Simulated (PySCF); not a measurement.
Spectrum to structure. Level of theory: PySCF 2.14.0, density-fitted response routines, TDDFT CAM-B3LYP/def2-SVPD, vertical, gas phase, core orbitals frozen in the response. Geometries: GFN2-xTB, one conformer each.

```tsv
state	λ (nm)	f
S1	231.2	0.0001
S2	210.2	0.0046
S3	206.2	0.054
S4	182.4	0.130
S5	173.5	0.088
S6	164.0	0.429
S7	158.4	0.023
S8	158.2	0.0002
```

Triplets computed (Tamm–Dancoff): 4.09, 4.88, 5.01 eV.

Orbital energies (eV): HOMO-3 -10.61, HOMO-2 -10.44, HOMO-1 -10.16, HOMO -9.54, LUMO -0.46, LUMO+1 0.94, LUMO+2 1.23.

Task: Which candidate is it?
A. `COC(=O)[C@@H]1C=CC1`
B. `CO[C@H]1C(=O)C=C1C`
C. `COC(=O)C1=NOC=C1`
D. `COCc1ccoc1`

Result: C. Its S1 lies at 5.36 eV; the nearest of the others has S1 at 5.80 eV. S1 is HOMO-1→LUMO (84%), HOMO-1→LUMO+1 (10%). Löwdin shares by element: HOMO carbon 55% or more, nitrogen 25%, oxygen 8% or more; LUMO carbon 32% or more, nitrogen 24%, oxygen 16% or more (atoms not listed hold the other 28%). At the same level the other candidates give, for their lowest levels:
- `COC(=O)[C@@H]1C=CC1`: 214 nm (f 0.011); 179 nm (f 0.121); 171 nm (f 0.033); 169 nm (f 0.024); 164 nm (f 0.007); T1 4.29 eV; HOMO -8.69, LUMO 0.99 eV
- `CO[C@H]1C(=O)C=C1C`: 317 nm (f 0.001); 207 nm (f 0.004); 198 nm (f 0.219); 191 nm (f 0.079); 182 nm (f 0.015); T1 3.51 eV; HOMO -8.20, LUMO -0.16 eV
- `COCc1ccoc1`: 198 nm (f 0.140); 187 nm (f 0.004); 181 nm (f 0.005); 172 nm (f 0.030); 171 nm (f 0.007); T1 4.08 eV; HOMO -8.07, LUMO 1.17 eV

The values belong to the conformer `[CH3:1][O:2][C:3](=[O:4])[c:5]1[cH:6][cH:7][o:8][n:9]1`: C1–O2–C3–O4 0°, O2–C3–C5–C6 180°.

Timing: 4 timed runs behind this (TDDFT CAM-B3LYP/def2-SVPD; inputs of 14 to 16 atoms) took 37 to 96 s of wall time each, on one thread of Intel Xeon 6975P-C (where recorded). Some hosts were shared with other jobs.
